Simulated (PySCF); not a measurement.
A mixed set of molecules. Method used: TDDFT PBE0/def2-SVPD, vertical, gas phase, core orbitals frozen in the response in PySCF. Geometries: GFN2-xTB; one conformer of each isolated species. Triplets are in the Tamm–Dancoff approximation.

Question: Rank by computed HOMO energy, lowest first.
A. `F[C@@H]1C[C@@H](F)C1Cl`
B. `CC#CCC#N`
C. `N#C[Si@@H]([SiH3])C1CC1`
D. `C#CC(=C)Cl`
E. `C[Si]1(C#N)C[SiH2]C1`
F. `CCCCC(F)(F)F`

Answer: F (-9.62 eV), A (-8.58 eV), C (-8.44 eV), E (-8.27 eV), B (-7.92 eV), D (-7.43 eV).

```json
{"SMILES": "CCCCC(F)(F)F", "HOMO (eV)": "-9.62", "S1 (eV)": "8.95", "first f ≥ 0.01 (nm)": "129", "LUMO (eV)": "0.60", "gap (eV)": "10.22", "S1 mainly": "H→L (97%)"}
{"SMILES": "F[C@@H]1C[C@@H](F)C1Cl", "HOMO (eV)": "-8.58", "S1 (eV)": "6.93", "first f ≥ 0.01 (nm)": "147", "LUMO (eV)": "-0.11", "gap (eV)": "8.47", "S1 mainly": "H→L (95%)"}
{"SMILES": "N#C[Si@@H]([SiH3])C1CC1", "HOMO (eV)": "-8.44", "S1 (eV)": "6.62", "first f ≥ 0.01 (nm)": "187", "LUMO (eV)": "-0.70", "gap (eV)": "7.73", "S1 mainly": "H→L (75%)"}
{"SMILES": "C[Si]1(C#N)C[SiH2]C1", "HOMO (eV)": "-8.27", "S1 (eV)": "6.19", "first f ≥ 0.01 (nm)": "183", "LUMO (eV)": "-0.71", "gap (eV)": "7.56", "S1 mainly": "H→L (98%)"}
{"SMILES": "CC#CCC#N", "HOMO (eV)": "-7.92", "S1 (eV)": "6.57", "first f ≥ 0.01 (nm)": "174", "LUMO (eV)": "0.30", "gap (eV)": "8.21", "S1 mainly": "H→L+1 (41%)"}
{"SMILES": "C#CC(=C)Cl", "HOMO (eV)": "-7.43", "S1 (eV)": "5.39", "first f ≥ 0.01 (nm)": "223", "LUMO (eV)": "-1.39", "gap (eV)": "6.04", "S1 mainly": "H-1→L (88%)"}
```

H and L stand for HOMO and LUMO.

- `CCCCC(F)(F)F`: Löwdin shares by element: HOMO (one of a set within 0.03 eV) carbon 52% or more, hydrogen 10% or more (atoms not listed hold the other 37%); LUMO carbon 48% or more (atoms not listed hold the other 52%).
- `F[C@@H]1C[C@@H](F)C1Cl`: Löwdin shares by element: HOMO chlorine 59%, carbon 22% or more, fluorine 6% or more; LUMO carbon 35% or more, chlorine 33% (atoms not listed hold the other 32%).
- `N#C[Si@@H]([SiH3])C1CC1`: Löwdin shares by element: HOMO silicon 34%, carbon 34% or more (atoms not listed hold the other 32%); LUMO silicon 42%, carbon 18% or more, nitrogen 16% (atoms not listed hold the other 24%).
- `C[Si]1(C#N)C[SiH2]C1`: Löwdin shares by element: HOMO carbon 36% or more, silicon 29% (atoms not listed hold the other 36%); LUMO silicon 29%, carbon 18% or more, nitrogen 17% (atoms not listed hold the other 36%).
- `CC#CCC#N`: Löwdin shares by element: HOMO carbon 89% or more; LUMO carbon 59% or more (atoms not listed hold the other 41%).
- `C#CC(=C)Cl`: Löwdin shares by element: HOMO carbon 65% or more, chlorine 15% (atoms not listed hold the other 20%); LUMO carbon 81% (atoms not listed hold the other 19%).

Run times: 6 timed runs behind this (TDDFT PBE0/def2-SVPD; inputs of 8 to 17 atoms) took 7 to 65 s of wall time each (median 45 s), on one thread of Arm Neoverse V1 or Arm Neoverse V2 (where recorded). Some hosts were shared with other jobs.
